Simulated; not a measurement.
`B[CH2][Zn][NH2]` → `[BH2][Zn][NH2]` + `[CH2]` (triplet) at 500 K and 1 bar (formal loss of a carbene).

Gas-phase electronic energies from the program, PBE0-D4/def2-TZVP geometries. CBS: MP2 limit from def2 TZ/QZ plus the TZ coupled-cluster correction, frozen cores. This one scheme is used for every species. Triplets are unrestricted, without spin–orbit coupling. Scalar relativity is left out up to krypton. Each species was taken in one conformer, which may not be the lowest.

| species | CCSD(T)/CBS energy (Eh) | H − E (kJ/mol) | S (J/(mol·K)) |
| --- | --- | --- | --- |
| `B[CH2][Zn][NH2]` | -1899.54409 | 234.5 | 406.9 |
| `[BH2][Zn][NH2]` | -1860.24610 | 151.9 | 362.1 |
| `[CH2]` (triplet) | -39.09499 | 62.7 | 213.9 |

H − E and S are ideal-gas, rigid-rotor, harmonic terms from PBE0-D4/def2-TZVP, for one conformer and one mirror image of each species, with the whole ground term of open shells counted as degenerate. 1 Eh = 2625.50 kJ/mol, R = 8.31446 J/(mol·K).

By hand: ΔE, ΔH, ΔS and ΔG.

ΔE = (-1860.24610) + (-39.09499) − (-1899.54409) = 0.20300 Eh = 533.0 kJ/mol. Δ(H − E) = 151.9 + 62.7 − 234.5 = -19.9, so ΔH = 513.1 kJ/mol. ΔS = 362.1 + 213.9 − 406.9 = 169.1 J/(mol·K). ΔG = 513.1 − 500 × (169.1)/1000 = 428.6 kJ/mol.

By hand: the equilibrium constant, and the temperature at which ΔG would vanish if ΔH and ΔS stayed fixed.

log₁₀ K = −ΔG/(RT ln 10) = -44.8. ΔG = 0 at ΔH/ΔS = 3034 K, far beyond where these terms or the molecules hold.

The number of gas molecules changes by +1, which sets the sign of ΔS. A doubt of 5 kJ/mol in ΔE shifts log₁₀ K by 0.5 here. Other conformers and mirror images would add mixing entropy, several J/(mol·K) or more a flexible species. A triplet takes part, so the spin changes. These are equilibria of isolated gas molecules and say nothing of rates. Largest T1 diagnostic: 0.016 (customary marks: 0.02 for closed shells, 0.045 for open ones).

Wall times of runs on species here (3 to 10 atoms): PBE0-D4/def2-TZVP relaxation (3 runs), 2.4 s to 2.1 min each; PBE0-D4/def2-TZVP vibrational analysis (3 runs), 1.9 s to 1.9 min each. They ran on 2 to 4 threads of AMD EPYC 7R13 or Arm Neoverse V1. The hosts were shared, and the program was a development build.
